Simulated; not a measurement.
Pa2+, configuration [Hg] 5f2 6p5 6d1 7d1 (not the ground configuration).

Method: non-relativistic Kohn-Sham, exchange-only LDA, spin-polarised, spherical densities, point nucleus; open shells are filled with parallel spins first (spin-orbit coupling, left out, can overturn this in heavy ions); relativity is left out, which matters for an element this heavy; computed with a radial shooting solver on a logarithmic mesh with Libxc functionals.

Energy parts (Ry):
part                    energy
total              -49980.4381
kinetic             49980.4381
electron-nucleus  -118501.3685
Hartree             19355.2923
exchange             -814.8000

Orbitals (lengths in bohr, moments of r in powers of bohr; <r^-3> diverges for s and p1/2):
orbital,occ.,eigenvalue (Ry),<r^-3>
1s up,1,-7213.844,-
1s down,1,-7213.842,-
2s up,1,-1248.952,-
2s down,1,-1248.947,-
2p up,3,-1208.149,27170
2p down,3,-1208.144,27170
3s up,1,-314.1733,-
3s down,1,-314.1530,-
3p up,3,-294.2094,6131
3p down,3,-294.1902,6132
3d up,5,-256.7959,1114
3d down,5,-256.7804,1114
4s up,1,-79.37959,-
4s down,1,-79.36491,-
4p up,3,-70.21674,1570
4p down,3,-70.20138,1570
4d up,5,-53.11791,261.1
4d down,5,-53.10092,261.1
4f up,7,-29.46570,66.37
4f down,7,-29.44413,66.38
5s up,1,-18.22536,-
5s down,1,-18.13597,-
5p up,3,-14.72113,368.5
5p down,3,-14.62549,370.2
5d up,5,-8.62823,50.28
5d down,5,-8.51648,50.68
5f up,2,-1.93470,6.145
5f down,0,-1.78054,6.288
6s up,1,-3.86156,-
6s down,1,-3.68009,-
6p up,3,-2.85724,63.76
6p down,2,-2.67815,63.30
6d up,1,-1.40067,5.755
6d down,0,-1.23825,5.555
7d up,1,-0.54839,1.074
7d down,0,-0.39297,0.9095

The highest occupied level is 7d up at -7.461 eV. The configuration is held as typed, so some empty levels lie below it. The density falls to 0.001 e/bohr^3 at r = 4.24 bohr. Summed over all electrons, <r^2> = 98.23 bohr^2, which gives a Langevin (diamagnetic) susceptibility term of -77.8 x 10^-6 cm^3/mol. Virial ratio -V/T = 2.00000.

The run behind this needed 0.3 s (wall time) on one thread (processor not recorded).
